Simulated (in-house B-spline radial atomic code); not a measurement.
## The astatine ion At⁸⁺: [Xe] 4f14 5d9

Level of theory: Dirac-Kohn-Sham B97-1, spherical fractional occupations, Fermi nucleus of rms radius 5.53912 fm; calculated with an all-electron radial atomic-structure program (B-spline basis).

Z_r = [3n² - l(l+1)]/(2<r>); Z_e = n√(-2ε); the last column is Slater's effective charge. Values are occupation-weighted means over j. An effective charge above Z reflects the relativistic contraction of the inner shells.

```csv
shell,electrons,ε (eV),<r> (bohr),Z_r,Z_e,Slater
1s,2,-95926,0.01529,98.10,83.97,84.70
2s,2,-17503,0.06359,94.36,71.73,80.85
2p,6,-15103,0.05817,85.95,66.64,80.85
3s,2,-4369,0.1653,81.67,53.76,73.75
3p,6,-3674.3,0.1672,74.76,49.30,73.75
3d,10,-2910.3,0.1528,68.70,43.88,63.85
4s,2,-1120.4,0.3631,66.10,36.30,57.25
4p,6,-888.9,0.3864,59.53,32.33,57.25
4d,10,-606.64,0.4061,51.71,26.71,45.85
4f,14,-309.15,0.417,43.17,19.07,34.45
5s,2,-298.51,0.7862,47.70,23.42,27.35
5p,6,-229.36,0.8801,41.47,20.53,27.35
5d,9,-144.78,1.062,32.50,16.31,14.20
```

The least bound orbital is 5d5/2 at -143 eV, and it is also the most diffuse (<r> = 1.073 bohr).

Spin-orbit splittings of the orbital energies (j = l + 1/2 above j = l - 1/2 when positive): 2p 2600 eV, 3p 587.5 eV, 3d 123.4 eV, 4p 147.4 eV, 4d 27.57 eV, 4f 6.563 eV, 5p 30.89 eV, 5d 4.407 eV.

For the 1s electron the small component carries 10.6 % of the norm, the zero-frequency Breit interaction raises the level by 388.4 eV, self-energy by 256.1 eV, and vacuum polarisation lowers it by 57.23 eV.

Caution: exact exchange at fractional occupations of open shells leaves self-interaction of up to several eV.

The calculation behind this needed 2.8 s of wall time on one thread (processor not recorded).
